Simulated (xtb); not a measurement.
bromotrifluoromethane (CBrF3), SMILES FC(F)(Br)F. All values are semi-empirical tight-binding results from xtb (GFN2-xTB unless named), good for trends rather than for accurate numbers. Geometry optimised at GFN2-xTB.

Question: Estimate the properties. (An estimate is asked for; the answer gives what the named calculation found.)

Answer: 
```json
{
  "point_group_as_xtb_finds_it": "C3v",
  "orbital_gap": "5.18 eV",
  "zero_point_energy": "8.1 kcal/mol",
  "G − E(el) at 298.15 K (modified RRHO)": "-9.8 kcal/mol",
  "static polarisability (D4 model)": "40.4 bohr³",
  "solvation energy, GFN2-xTB/ALPB(water)": "2.1 kcal/mol",
  "solvation energy, GFN2-xTB/ALPB(hexane)": "-0.9 kcal/mol"
}
```
